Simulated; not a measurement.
Reaction (formal exchange of groups at the Si–O bond): `F[SiH](Cl)O[SiH2]Cl` + `ClC1CO1` → `F[SiH](Cl)Cl` + `Cl[SiH2]OC1CO1`

Gas-phase electronic energies from the program, PBE0-D4/def2-TZVP geometries. CCSD(T)/CBS adds triple-zeta CCSD(T) − MP2 to the extrapolated MP2 energy (def2 sets, frozen cores). DFT in def2-TZVPP. Each species was taken in one conformer, which may not be the lowest.

| level | ΔE (kcal/mol) |
| --- | --- |
| r2SCAN-D4 | 6.9 |
| ωB97M-V | 6.7 |
| MP2/def2-TZVPP | 8.0 |
| SCS-MP2/def2-QZVPP | 8.7 |

(1) What does CCSD(T)/CBS give? (An estimate is asked.)

Largest T1 diagnostic among the species: 0.012.

Results:

(1) The calculation gave: +8.0 kcal/mol. The listed levels differ from it by -1.1, -1.3, 0.0, 0.7 kcal/mol.

CCSD(T)/CBS has its own doubt, a few kJ/mol and more with outer-core shells, so smaller differences from it don't rank the levels.

Wall times of runs on species here: CCSD(T)/def2-TZVPP single point (4 runs), 21 s to 5.2 min each. They ran on 2 to 4 threads of Arm Neoverse V1 (where recorded). Some shared hosts; development build.
